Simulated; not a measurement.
```xyz
13

C     2.044    0.109    0.648
Si    0.395    0.770    0.094
O     0.471    1.110   -1.524
Si   -1.386   -0.757    0.284
O    -2.205   -0.434   -1.131
H     2.042   -0.077    1.726
H     2.288   -0.824    0.136
H     2.833    0.835    0.434
H     0.086    2.005    0.877
H    -0.346    0.949   -2.004
H    -2.273   -0.558    1.469
H    -0.955   -2.188    0.319
H    -2.994   -0.942   -1.326
```

Charge 0, multiplicity 1.

Q: List the ωB97M-V/def2-TZVPP orbital energies in eV. (Best estimate.)

A: The calculation gave: Occupied: -1807.18, -1807.03, -526.31, -525.84, -280.93, -148.20, -148.03, -102.35, -102.30, -102.29, -102.18, -102.14, -102.12, -30.99, -30.54, -22.33, -18.74, -17.64, -15.83, -15.17, -14.11, -13.68, -13.32, -12.86, -12.73, -12.49, -11.13, -10.70, -9.65. Lowest empty: 1.07, 2.17, 2.68, 3.17, 3.44, 3.45, 3.85, 4.37.

Wall time of a run on this molecule (13 atoms): wB97M-V/def2-TZVPP single point, 8 s. It ran on one NVIDIA H100 GPU, with 2 threads of AMD EPYC 7R13. The host and GPU were shared with other jobs. The program was a development build.
